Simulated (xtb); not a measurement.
BaF (SMILES [F][Ba+]), charge +1, singlet, geometry from GFN2-xTB (such geometries of metal compounds can be far from the true shape).

The xtb input:
```
$ xtb mol.xyz --gfn 0 --chrg 1 --alpb dmf --json

# file mol.xyz
2

Ba    -0.00000000    -0.00000000    -0.32543584
F      0.00000000     0.00000000     2.02493413
```

### Question
What does this run give for the partial charges in atom order, HOMO-LUMO gap?

### Answer

```json
{
 "partial_charges_in_atom_order": "Ba1 0.89, F2 0.11",
 "HOMO-LUMO gap": "7.14 eV"
}
```
